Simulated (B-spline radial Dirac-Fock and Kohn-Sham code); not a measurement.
How the binding energies of Bk add up

System: the Bk atom in the configuration [Rn] 5f9 7s2; nuclear rms radius 5.8153 fm (A = 247).

Model: Dirac-Fock ΔSCF + Breit + QED. Program: a radial finite-basis atomic code. The model has no electron correlation. Energies are counted from the vacuum level.

All terms are in eV, carry their sign (relaxation lowers the binding energy) and add up to the binding energy; ⟨r⟩ is the mean radius of the orbital in the initial state.

```
subshell  −ε (Koopmans)  relaxation    Breit      QED  binding energy  ⟨r⟩ (bohr)
       K       132554.5     -112.85  -578.38  -309.87        131553.4       0.013
      L1        25466.2      -68.90   -73.83   -53.11         25270.4       0.052
      L2        24577.5      -75.12  -122.32    -5.58         24374.5       0.042
      L3        19576.0      -67.93   -62.40    -7.26         19438.4       0.053
      M1         6626.1      -40.87   -14.95   -12.47          6557.8       0.136
      M2         6220.9      -42.62   -25.14    -1.69          6151.4       0.127
      M3         5041.5      -38.63   -11.96    -1.99          4988.9       0.147
      M4         4411.7      -42.56   -10.87     0.83          4359.1       0.126
      M5         4181.6      -41.29    -7.20     0.27          4133.4       0.132
      N1         1787.0      -21.13    -3.55    -3.37          1758.9       0.293
      N2         1600.0      -21.37    -6.08    -0.38          1572.2       0.291
      N3         1280.6      -19.25    -2.47    -0.48          1258.4       0.328
      N4          984.7      -19.65    -1.90     0.25           963.4       0.322
      N5          926.7      -19.04    -1.00     0.11           906.8       0.333
      N6          536.6      -20.15    -0.13     0.24           516.6       0.318
      N7          521.0      -19.81     0.28     0.18           501.7       0.324
      O1          420.9      -10.23    -0.83    -0.86           409.0       0.606
      O2          343.2       -9.89    -1.38    -0.07           331.9       0.627
      O3          263.5       -8.60    -0.46    -0.09           254.4       0.704
      O4          147.0       -7.63    -0.25     0.08           139.2       0.779
      O5          134.8       -7.22    -0.07     0.05           127.5       0.806
    O6,7          10.19       -4.22     0.10     0.04            6.12       1.235
      P1          65.42       -2.97    -0.15    -0.16           62.14       1.354
      P2          40.32       -2.66    -0.21     0.00           37.45       1.502
      P3          26.89       -1.94    -0.05     0.00           24.91       1.772
      Q1           5.34       -0.20    -0.01    -0.01            5.13       4.291
```

For the deepest level, K (1s), the Breit terms make up -0.440 % of the binding energy, QED -0.236 % and orbital relaxation -0.086 %.

Spin-orbit splittings: 2p 4936.1 eV, 3p 1162.5 eV, 3d 225.7 eV, 4p 313.8 eV, 4d 56.60 eV, 4f 14.89 eV, 5p 77.47 eV, 5d 11.68 eV.

Going to the tabulated ground configuration of the next ion removes an electron from Q1 (7s), computed at 5.13 eV. NIST lists 6.19785 eV as the ionisation energy of this species (measured), +1.07 eV from the computed value. Where a p, d or f shell is open in either ion the computed value averages over both j values and all terms, while the table refers to the lowest levels; that difference holds spin-orbit splitting (largest in heavy or highly charged ions), term energies where several electrons share open shells, and correlation, and it can reach 10 % or more.
